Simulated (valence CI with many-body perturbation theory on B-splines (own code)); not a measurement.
The numbers below are computed, except where a source is named.
**From CI to CI+MBPT in Pa60+**

Level of theory: relativistic CI+MBPT: three valence electrons over a frozen Dirac-Fock core [Ar] 3d10, radial functions for each j: 11 s, 11 p, 9 d, 7 f, 5 g, 2 h, 1 i, with the one-electron correlation potential Σ1 (screened to all orders), the two-electron term Σ2, the three-electron term Σ3, Breit, model QED; selected single and double excitations, second order for the rest (own B-spline code, finite nucleus).

No measured spectrum was set against this ion. As an estimate, large intervals hold to a few tenths of a per cent, small ones and those within an open d or f shell to about a per cent.

Each rung adds one term. CI alone is the Dirac-Coulomb CI over the frozen core; QED comes last and gives the full result, which names the levels. Energies are above (4s^2 4p1/2) J=1/2 on the same rung, in × 10³ cm⁻¹.

Levels are named by their leading jj configuration (3d3/2^4 stands for four electrons in 3d with j = 3/2), which in mixed levels can hold well under half, so a name can repeat and another be missing. Letters in brackets count levels of one name in rising energy.

```tsv
Level	CI alone
(4s 4p1/2^2) J=1/2	1169.6
(4s^2 4p3/2) J=3/2	2421.2
(4s 4p1/2 4p3/2) J=3/2 [a]	3432.0
(4s 4p1/2 4p3/2) J=5/2	3531.2
(4s 4p1/2 4p3/2) J=3/2 [b]	3661.9
(4s 4p1/2 4p3/2) J=1/2	3684.3
(4s^2 4d3/2) J=3/2	4252.3
(4s^2 4d5/2) J=5/2	4732.2
(4p1/2^2 4p3/2) J=3/2	4825.6
(4s 4p1/2 4d3/2) J=3/2 [a]	5166.7
(4s 4p1/2 4d3/2) J=5/2	5259.4
(4s 4p1/2 4d3/2) J=1/2	5406.3
(4s 4p1/2 4d3/2) J=3/2 [b]	5431.2
(4s 4p1/2 4d5/2) J=5/2 [a]	5759.1
(4s 4p1/2 4d5/2) J=7/2	5832.6
(4s 4p1/2 4d5/2) J=5/2 [b]	5897.2
```

Problem. What do these energies become with core correlation, Breit and QED?

Solution. (4s 4p1/2^2) J=1/2 1164.8 (-4.84); (4s^2 4p3/2) J=3/2 2402.0 (-19.18); (4s 4p1/2 4p3/2) J=3/2 [a] 3412.4 (-19.53); (4s 4p1/2 4p3/2) J=5/2 3507.6 (-23.63); (4s 4p1/2 4p3/2) J=3/2 [b] 3634.3 (-27.64); (4s 4p1/2 4p3/2) J=1/2 3654.1 (-30.26); (4s^2 4d3/2) J=3/2 4212.3 (-39.99); (4s^2 4d5/2) J=5/2 4687.8 (-44.46); (4p1/2^2 4p3/2) J=3/2 4791.9 (-33.72); (4s 4p1/2 4d3/2) J=3/2 [a] 5132.7 (-33.99); (4s 4p1/2 4d3/2) J=5/2 5221.9 (-37.49); (4s 4p1/2 4d3/2) J=1/2 5362.6 (-43.72); (4s 4p1/2 4d3/2) J=3/2 [b] 5386.9 (-44.32); (4s 4p1/2 4d5/2) J=5/2 [a] 5714.3 (-44.81); (4s 4p1/2 4d5/2) J=7/2 5784.5 (-48.12); (4s 4p1/2 4d5/2) J=5/2 [b] 5849.0 (-48.23).

Problem. How does the ionisation energy move along the ladder, and which term matters most?

Solution. CI alone 4167.2, + Σ1 4169.4, + Σ2 4169.5, + Σ3 4169.5, + Breit 4162.7, + QED 4162.3 eV. The largest step is Breit, -6.8 eV. NIST lists 4161 ± 10 eV (theoretical).

The run behind this needed 1.8 min of wall time on one thread of Arm Neoverse V1. The host was shared with other jobs.
